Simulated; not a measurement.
# Cost against result

Saddle point of CH4BBrF2, singlet (CH₃BF₂ ([CH3][B]([F])[F]) + HBr → BBrF₂ ([F][B]([F])[Br]) + CH₄; bonds formed: B1–Br6, C2–H5; bonds broken: B1–C2, H5–Br6), PBE0-D4/def2-TZVP structure:

B1  (-0.809, 0.201, -0.220)
C2  (0.904, 0.020, -0.180)
F3  (-1.355, -0.523, -1.189)
F4  (-1.176, 1.463, -0.036)
H5  (0.020, -0.451, 0.782)
Br6  (-1.335, -0.903, 1.768)
H7  (1.322, -0.968, -0.367)
H8  (1.477, 0.577, 0.561)
H9  (0.951, 0.584, -1.120)
(Å)

Barriers are electronic and count from the start structure reached by relaxing down the imaginary mode.

Computed with an electronic-structure code (basis: as named in each row); correlated methods freeze the cores. Filled d shells of the heavier atoms are correlated. The def2 sets are not built for correlating such inner shells, so the correlated values are less sure here. B3LYP uses VWN-RPA correlation. Extrapolation: Hartree–Fock as exp(−7.88 √X), correlation as X^−2.97.

Times are rough, for one single point on 8 threads of a shared host (AMD EPYC 7R43).

The estimate by CCSD(T) at an estimated basis limit (MP2 extrapolated from triple and quadruple zeta, plus CCSD(T) − MP2 in triple zeta) is 149.4 kJ/mol.

| method | basis | time (s) | barrier (kJ/mol) | method less estimate |
| --- | --- | --- | --- | --- |
| HF | STO-3G | under 1 | 303.6 | 154.2 |
| PBE-D4 | STO-3G | under 1 | 157.4 | 8.1 |
| SPW92 | def2-SVP | under 1 | 62.1 | -87.3 |
| PBE-D4 | def2-SVP | under 1 | 98.4 | -50.9 |
| B3LYP-D4 | 6-31G | under 1 | 148.3 | -1.1 |
| SPW92 | def2-TZVPP | under 1 | 73.6 | -75.8 |
| PBE0-D4 | def2-SVP | under 1 | 118.3 | -31.1 |
| PBE-D4 | def2-TZVPP | 1 | 107.3 | -42.1 |
| BLYP-D4 | def2-TZVPP | 1 | 134.1 | -15.3 |
| B3LYP-D4 | def2-TZVPP | 1 | 145.5 | -3.9 |
| BHLYP-D4 | def2-TZVPP | 2 | 166.4 | 17.1 |
| PBE0-D4 | def2-TZVPP | 2 | 124.0 | -25.4 |
| CAM-B3LYP-D4 | def2-TZVPP | 2 | 154.1 | 4.7 |
| r2SCAN-D4 | def2-TZVPP | 2 | 116.8 | -32.6 |
| wB97M-V | def2-SVP | 2 | 137.6 | -11.8 |
| r2SCAN0-D4 | def2-TZVPP | 2 | 129.2 | -20.1 |
| RPA on PBE | def2-TZVPP | 2 | 155.3 | 5.9 |
| B2PLYP | def2-TZVPP | 3 | 150.8 | 1.4 |
| PBE-QIDH | def2-TZVPP | 3 | 137.2 | -12.2 |
| wB97X-V | def2-TZVPP | 3 | 150.1 | 0.7 |
| B97M-V | def2-TZVPP | 4 | 141.6 | -7.8 |
| wB97M-V | def2-TZVPP | 4 | 146.2 | -3.2 |
| CCSD(T) | def2-SVP | 4 | 166.2 | 16.8 |
| MP2 | def2-QZVPP | 10 | 138.2 | -11.2 |
| CCSD(T) | def2-TZVPP | 77 | 153.2 | 3.8 |

All methods are single points on the PBE0-D4 structures.

T1 diagnostic: at most 0.011.

Labels in which every atom is bracketed show which atoms are joined, not bond orders.
